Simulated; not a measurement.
Ideal-gas functions of CH4GaNSi, SMILES `N#C[SiH2][GaH2]` at 800 K and 1 bar, from a frequency run at PBE0-D4/def2-TZVP.

Molar mass 127.86 g/mol, point group Cs (symmetry number 1), electronic degeneracy 1, moments of inertia 57.53, 341.987, 393.644 u Å². Harmonic wavenumbers (cm⁻¹, unscaled): 42, 83, 251, 297, 322, 353, 438, 585, 602, 727, 727, 784, 914, 1972, 1994, 2221, 2230, 2323.

Use S(trans) = R[1.5 ln M + 2.5 ln T − 1.1517]; rotational temperatures θ = 24.2544 K / I; S(rot) = R[ln(√π/σ · √(T³/θAθBθC)) + 1.5]; for each mode x = 1.438777 ν̃/T, S = R[x/(eˣ − 1) − ln(1 − e⁻ˣ)] and H = RT x/(eˣ − 1); 1 cm⁻¹ = 0.0119627 kJ/mol; R = 8.31446 J/(mol·K).

Task: By hand: the entropy, in J/(mol·K).

Result: Translation 189.9. Rotation: θ = 0.4216, 0.0709, 0.0616 K, giving 126.8. Vibration, mode by mode: 29.79, 24.14, 15.00, 13.63, 12.97, 12.23, 10.51, 8.27, 8.05, 6.65, 6.65, 6.11, 5.06, 1.12, 1.08, 0.78, 0.77, 0.67, in all 163.5. Electronic 0.0. Sum 480.2 J/(mol·K).

Task: By hand: H − E and G − E in kJ/mol, counted from the electronic energy.

Result: Zero-point energy ½ × 16865 × 0.0119627 = 100.9; thermal vibration 59.3; translation, rotation and pV give 4 RT = 26.6. H − E = 186.8 kJ/mol, and G − E = 186.8 − 800 × 480.2/1000 = -197.4 kJ/mol.

Vibration gives 34 % of the entropy, 53.9 J/(mol·K) of it from the modes under 150 cm⁻¹: soft modes count most, and the harmonic formula is weakest for them.

Wall-clock times of runs on this molecule (8 atoms): PBE0-D4/def2-TZVP relaxation, 2.6 min; PBE0-D4/def2-TZVP vibrational analysis, 2.8 min. They ran on 2 threads of Arm Neoverse V1. The hosts were shared with other jobs. The program was a development build.
